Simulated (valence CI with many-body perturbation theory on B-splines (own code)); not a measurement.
# Ra⁷³⁺: key properties

Computed by valence CI with perturbative core correlation (CI+MBPT): five valence electrons over a frozen Dirac-Fock core [Ne], radial functions for each j: 9 s, 9 p, 8 d, 6 f, 3 g, 1 h, with the one-electron correlation potential Σ1, the two-electron term Σ2, the three-electron term Σ3, Breit, model QED; selected CI, second order for the rest, scaled by the run's own slope (own B-spline code, finite nucleus).

The last digits are not significant, and no measured levels were compared; by estimate large intervals hold to a few tenths of a per cent, small ones and those within an open d or f shell to about a per cent. Among the levels kept, up to 1200 cm⁻¹ of a level comes from second order outside the variational space, and about a tenth of that is noise between levels of different J, which matters for small intervals.

Levels are named by their leading jj configuration (3d3/2^4 stands for four electrons in 3d with j = 3/2), which in mixed levels can hold well under half, so a name can repeat and another be missing.

Rates and lifetimes use the calculated energies. Strong lines usually hold to 10 to 20 %, long lifetimes can be off by a factor of two.

Q: What is the ground level?

A: (3s^2 3p1/2^2 3p3/2) J=3/2, composition 49 % 3s²3p³ ²P° + 27 % 3s²3p³ ²D° + 24 % 3s²3p³ ⁴S°, g = 1.324.

Q: How well does LS coupling describe the low levels?

A: Among the lowest 20 levels the leading LS term, summed over configurations, holds 54 % on average. For single configurations the figures are 51 % in LS and 93 % in jj coupling. Terms mix most in the J = 3/2 level at 1100.3 eV, where the leading one holds 28 %.

Q: Name the longest-lived excited levels whose lifetime is computed, and their main decay.

A: (3s^2 3p1/2 3p3/2 3d5/2) J=9/2 at 1291.1 eV lives 6.96 ns, mostly by E2 to (3s^2 3p1/2^2 3d5/2) J=5/2.

Q: Among levels below 1434.7 eV, which E1 lines absorb most strongly from the ground level?

A: to (3s^2 3p1/2 3p3/2 3d3/2) J=3/2 at 1.063 nm, f = 0.484; to (3s^2 3p1/2 3p3/2 3d3/2) J=5/2 at 1.080 nm, f = 0.353; to (3s^2 3p1/2 3p3/2 3d3/2) J=1/2 at 1.066 nm, f = 0.164.

Q: Where does the other parity begin?

A: At (3s^2 3p1/2^2 3d3/2) J=3/2, 287.5 eV.

Time and hardware: the calculation behind this took 55 s of wall time on one thread of Intel Xeon Platinum 8259CL (Skylake/Cascade Lake). The host was shared with other jobs.
